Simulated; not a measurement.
Reaction (silylene formation by 1,1-elimination): `CC#C[SiH2]C` → `C#CC` + `C[SiH]`

Gas-phase electronic energies from the program, PBE0-D4/def2-TZVP geometries. CCSD(T)/CBS is the MP2 limit (def2-TZVPP, def2-QZVPP) plus CCSD(T) − MP2 in def2-TZVPP, frozen cores. This one scheme is used for every species. Functionals use def2-TZVPP.

| level | ΔE (kJ/mol) |
| --- | --- |
| B2PLYP | 274.4 |
| PBE | 269.7 |
| MP2/def2-QZVPP | 297.1 |
| SCS-MP2/def2-QZVPP | 286.5 |

**Question.** What does CCSD(T)/CBS give? (Estimate.)

**Answer.** The calculation gave: +277.5 kJ/mol. The listed levels differ from it by -3.1, -7.8, 19.6, 9.0 kJ/mol.

Largest T1 diagnostic among the species: 0.012.

In def2-TZVPP, CCSD(T) changes the Hartree–Fock value by +7.0 kJ/mol (the triples alone add +3.9 kJ/mol) and MP2 changes it by +28.4 kJ/mol. The D4 term adds +11.5 kJ/mol with B3LYP and +6.6 kJ/mol with PBE0; it sums over pairs of atoms, weighted by their polarisabilities, and B3LYP, whose exchange is more repulsive, gets the larger term.

B3LYP here is the variant with VWN-RPA as its local correlation; programs differ in this.

CCSD(T)/CBS has its own doubt, a few kJ/mol and more with outer-core shells, so smaller differences from it don't rank the levels.

Wall times of runs on species here (6 to 13 atoms): PBE0-D4/def2-TZVPP single point (3 runs), 0.75 to 2.4 s each on 2 to 4 threads; CCSD(T)/def2-QZVPP single point, 3.9 min on 2 threads. They ran on Arm Neoverse V1 or Arm Neoverse V2 (where recorded). Some hosts were shared, so the times are rough. The program was a development build.
